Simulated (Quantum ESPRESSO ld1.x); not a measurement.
Input (ld1.x (Quantum ESPRESSO 7.5)):

```
 &input
    atom='Pa',
    iswitch=1,
    rel=1,
    lsd=1,
    dft='SLA-VWN',
    config='[Ne]',
    verbosity='high',
    prefix='ld1',
    max_out_wfc=37,
    file_charge='ld1.rho',
 /
```

Command: `OMP_NUM_THREADS=1 ld1.x < ld1.in > ld1.out`

It prints:

```
     Program LD1 v.7.5 starts

     --------------------------- All-electron run ----------------------------

     scalar relativistic calculation

     atomic number is 91.00
     dft =SLA-VWN   lsd =1 sic =0 latt =0  beta=0.20 tr2=1.0E-14
     Exchange-correlation= SLA-VWN
                           (   1   2   0   0   0   0   0)
     mesh =2141 r(mesh) = 100.39782 a.u. xmin = -8.00 dx = 0.00800
     1 Ry =  13.60569312 eV, c = 137.03599908

     n l     nl                  e(Ry)          e(Ha)          e(eV)
     1 0     1S 1( 1.00)   -8915.747704087   -4457.873852044-121304.9272238
     2 0     2S 1( 1.00)   -2123.942899742   -1061.971449871 -28897.7153046
     2 1     2P 1( 3.00)   -1869.954587300    -934.977293650 -25442.0282687
     1 0     1S 2( 1.00)   -8915.747704087   -4457.873852044-121304.9272238
     2 0     2S 2( 1.00)   -2123.942899742   -1061.971449871 -28897.7153046
     2 1     2P 2( 3.00)   -1869.954587300    -934.977293650 -25442.0282687

     final scf error:  6.8E-15 reached in  11 iterations

     Etot =  -35281.509876 Ry,  -17640.754938 Ha, -480029.396288 eV
     Total magnetization:    0.00 Bohr mag.

     Ekin =   43748.524363 Ry,   21874.262182 Ha,  595228.997073 eV
     Encl =  -80789.817973 Ry,  -40394.908986 Ha,-1099201.470800 eV
     Eh   =    2092.478670 Ry,    1046.239335 Ha,   28469.622650 eV
     Exc  =    -332.694937 Ry,    -166.347468 Ha,   -4526.545212 eV

     normalization and overlap integrals

     s(1S/1S) =  1.000000  <r> =   0.0139  <r2> =    0.0003  r(max) =   0.0083
     s(1S/2S) = -0.053353
     s(2S/2S) =  1.000000  <r> =   0.0575  <r2> =    0.0039  r(max) =   0.0487
     s(2P/2P) =  1.000000  <r> =   0.0532  <r2> =    0.0035  r(max) =   0.0415
     s(1S/1S) =  1.000000  <r> =   0.0139  <r2> =    0.0003  r(max) =   0.0083
     s(1S/2S) = -0.053353
     s(2S/2S) =  1.000000  <r> =   0.0575  <r2> =    0.0039  r(max) =   0.0487
     s(2P/2P) =  1.000000  <r> =   0.0532  <r2> =    0.0035  r(max) =   0.0415

     ------------------------ End of All-electron run ------------------------
```

Run on one thread of a shared host, so times are rough (Intel(R) Xeon(R) Processor @ 2.60GHz): 0.56 s of CPU time, 0.58 s wall, 11 iterations on 2141 mesh points.
